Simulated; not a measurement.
Correlation energies of `CC[O][Ge]([O]C)([O]C)[O]CC` by basis set

```xyz
27

C    -1.593    0.803    3.183
C    -0.816    1.049    1.915
O    -0.300   -0.192    1.453
Ge    0.607   -0.219   -0.047
O     2.024    0.817   -0.005
C     2.992    0.594    1.001
O     1.022   -1.915   -0.230
C     1.763   -2.308   -1.368
O    -0.304    0.409   -1.407
C    -1.547   -0.197   -1.733
C    -2.154    0.549   -2.893
H    -0.947    0.366    3.948
H    -2.418    0.112    2.998
H    -2.003    1.740    3.567
H    -1.465    1.501    1.153
H     0.002    1.756    2.100
H     3.431   -0.408    0.933
H     2.574    0.716    2.007
H     3.785    1.330    0.864
H     1.919   -3.386   -1.304
H     1.230   -2.089   -2.301
H     2.742   -1.817   -1.410
H    -2.223   -0.173   -0.868
H    -1.398   -1.253   -1.995
H    -1.491    0.515   -3.759
H    -2.319    1.596   -2.630
H    -3.113    0.105   -3.172
```

The species carries charge 0 and has multiplicity 1. Correlated methods include outer-core shells of Ge, which these sets cover unevenly. Scalar relativity is left out up to krypton. Geometry: relaxed with PBE0-D4/def2-TZVP. It is one conformer, not always the lowest. Frozen core, restricted reference.

```json
{"basis": "def2-SVP", "HF (Eh)": "-2610.74009", "MP2 corr.": "-1.81775"}
{"basis": "def2-TZVPP", "HF (Eh)": "-2611.64509", "MP2 corr.": "-2.24134"}
{"basis": "def2-QZVPP", "HF (Eh)": "-2611.71307", "MP2 corr.": "-2.64610"}
```

(1) Estimate the CCSD correlation energy and the (T) correction in each basis where they were run (hartree).

Answers

(1) 
```json
{"basis": "def2-SVP", "CCSD corr.": "-1.90993", "(T)": "-0.05256"}
{"basis": "def2-TZVPP", "CCSD corr.": "-2.31008", "(T)": "-0.08928"}
```

Wall times of runs on this molecule (27 atoms): PBE0-D4/def2-SVP single point, 1.6 s; PBE0-D4/def2-TZVPP single point, 2.3 s; PBE0-D4/def2-QZVPP single point, 3.6 s; MP2/def2-QZVPP single point, 6.5 s; PBE0-D4/def2-TZVP relaxation, 12 s. They ran on one NVIDIA H100 GPU, with 11 threads (processor not recorded). The program was a development build.
